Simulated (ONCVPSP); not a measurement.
## PW91 ONCV dataset for Rn, scalar-relativistic all-electron reference.

Input for ONCVPSP 4.0.1:

```
# ATOM AND REFERENCE CONFIGURATION
# atsym  z   nc   nv     iexc    psfile
  Rn 86.00   13    2  -109134      upf
#
#   n    l    f
    1    0    2.00
    2    0    2.00
    2    1    6.00
    3    0    2.00
    3    1    6.00
    3    2   10.00
    4    0    2.00
    4    1    6.00
    4    2   10.00
    4    3   14.00
    5    0    2.00
    5    1    6.00
    5    2   10.00
    6    0    2.00
    6    1    6.00
#
# PSEUDOPOTENTIAL AND OPTIMIZATION
# lmax
    2
#
#   l,   rc,      ep,       ncon, nbas, qcut
    0    1.45    0.00    4    7    4.50
    1    1.95    0.00    5    8    5.00
    2    1.90    0.19    3    6    4.50
#
# LOCAL POTENTIAL
# lloc, lpopt,  rc(5),   dvloc0
    4    5    1.35    6.00
#
# VANDERBILT-KLEINMAN-BYLANDER PROJECTORs
# l, nproj, debl
    0    2    0.40
    1    1    1.00
    2    2    1.40
#
# MODEL CORE CHARGE
# icmod, fcfact, rcfact
    3    3.50    1.25
#
# LOG DERIVATIVE ANALYSIS
# epsh1, epsh2, depsh
   -2.00    5.00    0.02
#
# OUTPUT GRID
# rlmax, drl
    6.00    0.01
#
# TEST CONFIGURATIONS
# ncnf
    4
# nvcnf
#   n    l    f
    2
    6    0    2.00
    6    1    5.00
#
    2
    6    0    2.00
    6    1    4.00
#
    2
    6    0    2.00
    6    1    3.00
#
    2
    6    0    2.00
    6    1    5.50
#
```

Command:

```bash
oncvpsp.x < Rn.dat > Rn.out
```

The program printed (shortened: citation, most of the input echo, consistency checks and plot data are left out):

```
ONCVPSP  (Optimized Norm-Conservinng Vanderbilt PSeudopotential)
scalar-relativistic version 4.0.1

#   n    l    f        energy (Ha)
    1    0    2.00    -3.6256965E+03
    2    0    2.00    -6.6022067E+02
    2    1    6.00    -5.5959143E+02
    3    0    2.00    -1.6191820E+02
    3    1    6.00    -1.3347835E+02
    3    2   10.00    -1.0629451E+02
    4    0    2.00    -3.8599947E+01
    4    1    6.00    -2.9292704E+01
    4    2   10.00    -1.9088150E+01
    4    3   14.00    -7.9661176E+00
    5    0    2.00    -7.4137247E+00
    5    1    6.00    -4.6978641E+00
    5    2   10.00    -1.7018554E+00
    6    0    2.00    -8.0682464E-01
    6    1    6.00    -2.8539041E-01

Reference configufation results
  iterations    23
  all-electron total energy (Ha)   -2.35586379D+04

Begin loop to  construct optimized pseudo wave functions
and semi-local pseudopoentials for all angular momenta

WARNING wellstate: negative energy specified for n= 7 l=  0
WARNING scattering state with energy  0.25000000
WARNING will be used for the first projector

   Wellstate for l =  0  n =  7
     eigenvalue =   0.2500
     asymptotic potential =   0.7500
     half-point radius =  5.0202

Calculating optimized projector #   1

 for l=   0

    Fraction of norm inside rc  0.242877
    Optimizing pswf for qcut=   4.49 a_B^-1,  ecut=  10.08 Ha
    Residual kinetic energy error=  1.19D-02 Ha
 ERROR pspot:  first pseudo wave function has node,          program will stop
 ERROR pspot: try changing psp parameters for this l
```

The run stopped because the optimised pseudo-wave of the first projector has a node, so the radial equation cannot be inverted for a potential.

The run took about 0.24 s on one core of a shared server CPU.
